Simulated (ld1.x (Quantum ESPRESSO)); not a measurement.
Pseudopotential generation for lead (Pb): PAW, PBEsol, scalar-relativistic.

- Element: Pb (Z = 82)
- Generator: ld1.x (Quantum ESPRESSO) 7.5
- Type: PAW
- Functional: PBEsol
- Relativity: scalar-relativistic
- Frozen core: [Xe]
- Valence charge: 28
- Reference configuration: 4f14 5d10 6s1.5 6p2.5
- Partial waves: 6s (bound): rcut 1.40, rcutus 1.80 bohr; 6s channel at 2.1 Ry: rcut 1.40, rcutus 1.80 bohr; 6p (bound): rcut 2.55, rcutus 2.75 bohr; 6p channel at 2.25 Ry: rcut 2.55, rcutus 2.75 bohr; 5d (bound): rcut 1.70, rcutus 2.10 bohr; 5d channel at 1.9 Ry: rcut 1.70, rcutus 2.10 bohr; 4f (bound): rcut 0.70, rcutus 0.80 bohr; 4f channel at -9.1 Ry: rcut 0.70, rcutus 0.80 bohr
- Local potential: all-electron potential smoothed inside 1.20 bohr (lloc = -1)
- Core correction: a·sin(br)/r model core, default radius (ld1.x builds one for every PAW set, though the input has nlcc=.false.)
- Augmentation charge: GAUSS, radius 0.50 bohr

All-electron outer shells of the reference configuration (PBEsol, scalar-relativistic, ld1.x):

| shell | level (eV) | outermost node (bohr) | outermost maximum (bohr) |
| --- | --- | --- | --- |
| 5s | -145.12 | 0.45 | 0.79 |
| 4f | -133.87 | – | 0.35 |
| 5p | -86.74 | 0.49 | 0.88 |
| 5d | -22.03 | 0.52 | 1.07 |
| 6s | -12.67 | 1.01 | 1.95 |
| 6p | -3.89 | 1.18 | 2.60 |

Q: Does this generation succeed?

A: No. ld1.x (Quantum ESPRESSO) 7.5 stopped with "compute_chi: chi too large beyond r_c": the function χ = (ε − T − V_loc)φ does not vanish beyond the cutoff radius.

Run time: the calculation behind this lasted 0.74 s of wall time on one thread (processor not recorded).
